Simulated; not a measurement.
Values are calculated unless marked as measured or tabulated.
Q: The mean radii <r> (bohr) of the occupied orbitals of an atom or ion are listed with their occupations. Code: a radial shooting solver on a logarithmic mesh with Libxc functionals. Model: Dirac Kohn-Sham, BLYP, spin-unpolarised, spherical densities, point nucleus.

orbital  occ.      <r>
1s1/2       2  0.01157
2s1/2       2  0.04770
2p1/2       2  0.03802
2p3/2       4  0.04974
3s1/2       2   0.1251
3p1/2       2   0.1168
3p3/2       4   0.1377
3d3/2       4   0.1180
3d5/2       6   0.1240
4s1/2       2   0.2695
4p1/2       2   0.2665
4p3/2       4   0.3060
4d3/2       4   0.2992
4d5/2       6   0.3103
4f5/2       6   0.2921
4f7/2       8   0.2974
5s1/2       2   0.5450
5p1/2       2   0.5605
5p3/2       4   0.6428
5d3/2       4   0.6981
5d5/2       6   0.7256
6s1/2       2    1.180
6p1/2       2    1.295
6p3/2       4    1.533
5f5/2       6   0.9651
5f7/2       6   0.9919

Name the element and its charge. Open shells, if any, fill j = l - 1/2 first.

A: Z = 102, nobelium, charge +4: No4+ in [Rn] 5f12. The 1s radius gives Z: for a bare nucleus <r> = (2 gamma + 1)/(2Z) with gamma = sqrt(1 - (Z/c)^2), 0.01145 bohr for Z = 102, and screening makes it slightly larger (0.01157 here). The occupations add up to 98, and the charge is Z minus that.

Time and hardware: the calculation behind this took 0.31 s of wall time on one thread (processor not recorded).
